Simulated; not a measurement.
Molecule: SbF, charge 0, multiplicity 3. 
Structure (B3LYP-D3(BJ)/def2-TZVP minimum search):
SMILES: [F][Sb]
```xyz
2

Sb     0.0000     0.0000    -0.2906
F      0.0000     0.0000     1.6468
```
Charge 0, spin multiplicity 3.

Question: Give the harmonic wavenumbers at B3LYP-D3(BJ)/def2-TZVP (finite differences of forces, unscaled).

Answer: 594 cm⁻¹. Zero-point energy 0.8 kcal/mol.

Question: From these and the geometry, give the ideal-gas thermochemistry at 298.15 K and 1 atm (rigid rotor, harmonic oscillator).

Answer: Point group C∞v, rotational symmetry number 1. Rotational constants 8.193, 8.193 GHz. S(trans) 40.74, S(rot) 15.16, S(vib) 0.46, S(elec, spin only) 2.18, S 58.5 cal/(mol K). H(298) - H(0) 2.18 kcal/mol; G - E(el) -14.4 kcal/mol.
